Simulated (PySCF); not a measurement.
# From computed data to an observable: oscillator strength and radiative lifetime

Al2(mu-OMe)2(H)4 (C₂H₁₀Al₂O₂), SMILES C[O][AlH2].C[O][AlH2] (of the two monomers; the molecule is their bridged dimer), neutral, multiplicity 1.

Geometry optimised at B3LYP-D3(BJ)/def2-SVP. The isomer is the one that the SMILES or the coordinates give; other isomers of the formula were not compared.

TDA-ωB97X/def2-SVPD run with PySCF 2.14.0 puts the first singlet state with f over 0.02 at 7.58 eV (vertical), with the transition dipole (-0.128, 0.840, 0.000) in atomic units.

**Question.** Find the oscillator strength, the wavelength and the radiative lifetime that this transition would have in vacuum if emission retraced absorption.

**Answer.** 
|μ|² = 0.7220 au, so |μ| = 2.16 D. ΔE = 7.58/27.211 = 0.2786 hartree. f = (2/3) ΔE |μ|² = 0.134 (the program prints 0.134).
λ = 1239.84/7.58 = 164 nm; ν = 61137 cm⁻¹.
Einstein's coefficient A = 0.6670 ν² f s⁻¹ (ν in cm⁻¹) = 3.3e8 s⁻¹, so τ = 1/A = 3.0 ns. This state is S3; the lower singlets have f = 0.000, 0.000. The figure is the radiative limit of this one transition; relaxation, internal conversion, crossing to triplets and a medium change what is measured.
